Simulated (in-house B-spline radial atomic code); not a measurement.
Atomic self-consistent-field run: Th6+. Method: scalar-relativistic (X2C) RPBE, spin-polarised, spherical fractional occupations, Fermi nucleus of rms radius 5.7848 fm. Calculated with a radial B-spline atomic code at the basis-set limit.

Command:
```bash
python run_scf.py task.json out
```
Settings (nuclear radius in fm, mass in u):
```
Z                90
configuration    [Xe] 4f14 5d10 6s2 6p4
hamiltonian      x2c
method           rpbe,pbe
spin_polarised   True
nucleus          fermi
rms_radius       5.7848
atomic_mass      232.03805
speed_of_light   137.035999084
```

Output (hartree, bohr):
```
 radial grid: 68 intervals, B-splines of order 8, outer radius 28.6567 bohr

 iter        energy (Eh)    residual
    1      -26440.338308    1.28e+00
    2      -26447.616463    3.36e-01
    3      -26449.573192    8.47e-02
    4      -26449.690724    2.84e-02
    5      -26449.701885    1.01e-02
    6      -26449.703668    1.21e-03
    7      -26449.703686    4.83e-04
    8      -26449.703690    1.67e-05
    9      -26449.703690    8.78e-07

 total energy                    -26449.70369
 kinetic                           32037.9392
 electron-nucleus                 -67758.7156
 Hartree                            9736.3476
 exchange-correlation               -465.2750

 orbital      occ     eigenvalue          <r>       <r^2>       <1/r>       r_max
 1s up      1.000     -4024.7381    0.0131738 0.000249866     135.423    0.007383
 1s down    1.000     -4024.7345    0.0131738 0.000249866     135.423    0.007383
 2s up      1.000      -748.0138    0.0582291  0.00408994      32.299     0.04974
 2s down    1.000      -748.0123    0.0582291  0.00408993     32.2989     0.04974
 2p up      3.000      -631.2621    0.0540543  0.00359748     24.0522     0.04159
 2p down    3.000      -631.2593    0.0540544  0.00359749     24.0522     0.04159
 3s up      1.000      -189.2701     0.152089   0.0266292     11.4316      0.1414
 3s down    1.000      -189.2680     0.152089   0.0266292     11.4315      0.1414
 3p up      3.000      -156.4824     0.155325   0.0281102     9.28048      0.1429
 3p down    3.000      -156.4800     0.155325   0.0281102     9.28044      0.1429
 3d up      5.000      -124.9846     0.142129   0.0236258     8.42825       0.117
 3d down    5.000      -124.9823     0.142129   0.0236257     8.42825       0.117
 4s up      1.000       -49.3253     0.331689    0.124333     4.79617      0.3156
 4s down    1.000       -49.3218     0.331686    0.124329     4.79613      0.3156
 4p up      3.000       -38.5248     0.354998    0.143285     4.03107      0.3348
 4p down    3.000       -38.5212     0.354984    0.143273     4.03115      0.3348
 4d up      5.000       -26.7297     0.370718    0.158304     3.58152      0.3395
 4d down    5.000       -26.7257      0.37069    0.158279     3.58174      0.3395
 5s up      1.000       -12.6424     0.697898    0.544422     2.07725      0.6611
 5s down    1.000       -12.6336     0.697943     0.54442     2.07679      0.6612
 5p up      3.000        -9.3238     0.781454      0.6852     1.74867      0.7307
 5p down    3.000        -9.3155     0.781041    0.684215     1.74898      0.7309
 4f up      7.000       -14.3862     0.370382    0.161125     3.21979      0.2965
 4f down    7.000       -14.3819     0.370336    0.161081      3.2201      0.2965
 5d up      5.000        -5.6011     0.924877    0.970089     1.42912      0.8337
 5d down    5.000        -5.5870      0.92159    0.962335     1.43336      0.8335
 6s up      1.000        -3.8577      1.48424     2.44405    0.905157       1.398
 6s down    1.000        -3.7882      1.47792     2.42713    0.912541       1.389
 6p up      3.000        -2.9623      1.72201     3.29312    0.755698       1.615
 6p down    1.000        -2.8839      1.72636     3.31616    0.755679       1.608
```


One-electron X2C: radii and densities carry no picture-change correction, so inner-shell <1/r> comes out high (for 1s by about 2 % at Z = 33, 5 % at 54, 10 % at 75, 30 % at 118) and <r> low.

Timing: the run behind this took 0.25 s of wall time on one thread (processor not recorded).
